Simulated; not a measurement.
Species: Br+. Configuration: [Ar] 3d9.5 4s2 4p4 5p0.5 (fractional occupations, a model configuration). Calculated with a radial shooting solver on a logarithmic mesh with Libxc functionals: Dirac Kohn-Sham, revPBE, spin-unpolarised, spherical densities, point nucleus; open shells fill j = l - 1/2 first.

Normalised radial functions P(r) = r R(r) (large component), r in bohr:

r	3d5/2	4s1/2	4p1/2
0.001432	0.0000	0.0278	0.0007
0.001667	0.0000	0.0319	0.0009
0.001941	0.0000	0.0366	0.0011
0.002242	0.0000	0.0416	0.0013
0.00261	0.0000	0.0475	0.0017
0.003038	0.0000	0.0542	0.0022
0.003537	0.0000	0.0616	0.0028
0.004084	0.0000	0.0694	0.0035
0.004755	0.0001	0.0784	0.0045
0.005535	0.0001	0.0881	0.0058
0.006444	0.0002	0.0986	0.0074
0.007442	0.0003	0.1091	0.0095
0.008664	0.0004	0.1205	0.0122
0.01009	0.0007	0.1319	0.0157
0.01174	0.0010	0.1429	0.0203
0.01356	0.0015	0.1524	0.0257
0.01579	0.0024	0.1606	0.0328
0.01838	0.0036	0.1659	0.0418
0.0214	0.0055	0.1672	0.0529
0.02471	0.0081	0.1633	0.0656
0.02877	0.0123	0.1524	0.0817
0.03349	0.0183	0.1330	0.1006
0.03899	0.0272	0.1037	0.1222
0.04539	0.0401	0.0637	0.1460
0.05241	0.0572	0.0161	0.1698
0.06102	0.0824	-0.0430	0.1946
0.07104	0.1172	-0.1081	0.2166
0.0827	0.1641	-0.1734	0.2324
0.09551	0.2225	-0.2285	0.2379
0.1112	0.3012	-0.2699	0.2291
0.1294	0.3993	-0.2836	0.2008
0.1507	0.5170	-0.2597	0.1495
0.174	0.6449	-0.1970	0.0788
0.2026	0.7920	-0.0891	-0.0164
0.2358	0.9427	0.0520	-0.1247
0.2746	1.0846	0.2062	-0.2331
0.3171	1.1975	0.3383	-0.3199
0.3691	1.2788	0.4319	-0.3763
0.4297	1.3078	0.4497	-0.3795
0.5003	1.2774	0.3745	-0.3189
0.5778	1.1945	0.2182	-0.2023
0.6726	1.0588	-0.0168	-0.0269
0.783	0.8886	-0.2874	0.1818
0.9116	0.7032	-0.5480	0.3966
1.061	0.5222	-0.7554	0.5885
1.226	0.3698	-0.8742	0.7264
1.427	0.2384	-0.9029	0.8071
1.661	0.1407	-0.8359	0.8118
1.934	0.0749	-0.6969	0.7451
2.233	0.0370	-0.5320	0.6320
2.6	0.0154	-0.3592	0.4859
3.027	0.0055	-0.2160	0.3402
3.523	0.0016	-0.1147	0.2160
4.069	0.0004	-0.0553	0.1267
4.737	0.0001	-0.0219	0.0641
5.515	0.0000	-0.0074	0.0286
6.42	0.0000	-0.0020	0.0108
7.414	0.0000	-0.0005	0.0036
8.632	0.0000	-0.0001	0.0009
10.05	0.0000	0.0000	0.0002
11.7	0.0000	0.0000	0.0000
13.51	0.0000	0.0000	0.0000
15.73	0.0000	0.0000	0.0000
18.31	0.0000	0.0000	0.0000

3d5/2: eigenvalue -87.279 eV, 0 radial nodes, <r> = 0.582 bohr, 90 % of the charge inside 0.954 bohr. 4s1/2: eigenvalue -34.714 eV, 3 radial nodes at r = 0.0547, 0.224, 0.666 bohr, <r> = 1.58 bohr, 90 % of the charge inside 2.33 bohr. 4p1/2: eigenvalue -21.505 eV, 2 radial nodes at r = 0.198, 0.687 bohr, <r> = 1.84 bohr, 90 % of the charge inside 2.76 bohr.

Run time: the calculation behind this took 0.14 s (wall time) on one thread of Arm Neoverse V2. The host was shared, so the time is rough.
